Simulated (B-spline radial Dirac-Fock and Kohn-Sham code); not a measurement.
No⁷⁹⁺: scattering cross sections and density moments

System: No⁷⁹⁺, configuration 1s2 2s2 2p6 3s2 3p6 3d5.

Model: relativistic Hartree-Fock (Dirac-Fock) wave functions, averaged over the configuration. Program: a radial finite-basis atomic code.

- Sum of ⟨r⟩: 1.952 bohr
- Sum of ⟨r²⟩: 0.2399 bohr²
- Sum of ⟨1/r⟩: 711.85 per bohr
- Langevin diamagnetic susceptibility: -0.190 × 10⁻⁶ cm³/mol
- Lamb shielding (α²/3)Σ⟨1/r⟩: 12640 ppm

Coherent scattering is the Thomson cross section weighted by f₀², without anomalous dispersion; incoherent scattering is Klein-Nishina weighted by S. The Lamb formula is the non-relativistic shielding expression. Electron correlation is left out. A dash stands where the photon energy is too low for the impulse approximation behind that column.

| hν (keV) | coherent (b) | incoherent (b) | incoherent per electron (b) |
| --- | --- | --- | --- |
| 2 | 351.2 | – | – |
| 5 | 347.6 | – | – |
| 8.0478 | 340.8 | – | – |
| 10 | 335.0 | – | – |
| 17.4793 | 304.5 | – | – |
| 20 | 292.0 | – | – |
| 30 | 239.3 | – | – |
| 500 | 4.713 | 5.939 | 0.258 |

Values without a named source are computed, but for edge energies of neutral atoms, which are taken from tables.
